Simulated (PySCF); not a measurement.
How methods differ on the ionisation energy of Fm(91+)

Fm(91+) [He] 2s2 2p5 [2p1/2^2 2p3/2^3, M_J = 3/2] → Fm(92+) [He] 2s2 2p4 [2p1/2^2 2p3/2^2, M_J = 2], as a difference of total energies. All numbers are calculated (PySCF 2.14, the two-component X2C-1e Hamiltonian, in an even-tempered Gaussian basis (16 s from 96 bohr⁻², ratio 2.4; 14 p from 120 bohr⁻², ratio 2.4; 5 d from 420 bohr⁻², ratio 2.6; 4 f from 620 bohr⁻², ratio 2.6)). Correlated levels: nothing frozen; the 26 highest virtual spinors dropped. "Screened" scales the spin-orbit matrix elements by Boettger's factors to mimic the two-electron term; Breit and QED terms are absent.

```
                    method  ionisation energy (eV)
           GHF (spin-free)                 32344.0
          GMP2 (spin-free)                 32346.0
 GHF (screened spin-orbit)                 30855.1
GMP2 (screened spin-orbit)                 30856.9
```

For this ion Breit and QED terms and the two-electron picture change, all absent here, outweigh the correlation shift from GHF to GMP2.

The spin-free rows relax to the high-spin LS determinant and lack the spin-orbit shift.

The labels give the starting determinants; with spin-orbit coupling the two ends relaxed to ⟨J²⟩ = 3.75, ⟨L²⟩ = 2.11, ⟨S²⟩ = 0.86 and ⟨J²⟩ = 6.00, ⟨L²⟩ = 3.39, ⟨S²⟩ = 1.41.

For comparison: 30800 ± 300 eV (theoretical estimate listed by NIST; NIST Atomic Spectra Database, ionization energies).
